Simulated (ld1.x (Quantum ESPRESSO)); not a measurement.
Pseudopotential generation for radium: ultrasoft, LDA (PZ), scalar-relativistic.

ld1.x (Quantum ESPRESSO) 7.5 input, shortened:

```
&input
   title='Ra', zed=88., rel=1, dft='PZ', iswitch=3,
   config='[Rn] 6d0 7s2 7p0'
 /
 &inputp
   pseudotype=3, tm=.true., lloc=-1, rcloc=1.90,
   nlcc=.false.,
   which_augfun='PSQ', rmatch_augfun=1.35
 /
6
6S  1  0   2.00   0.00  2.20  2.75  0.0
7S  2  0   2.00   0.00  2.20  2.75  0.0
6P  2  1   6.00   0.00  3.25  3.90  0.0
7P  3  1   0.00   0.00  3.25  3.90  0.0
6D  3  2   0.00   0.00  1.30  1.30  0.0
6D  3  2   0.00   0.30  1.30  1.30  0.0
 &test
   configts(1)='6s2 6p6 6d0 7s2 7p0'
 /
```

Does this generation succeed?

No. ld1.x (Quantum ESPRESSO) 7.5 stopped with "chargeps: negative rho": the spherical valence density built from the smooth waves and the augmentation charge turned negative at some radius.

Timing: the run behind this lasted 0.29 s of wall time on one thread (processor not recorded).
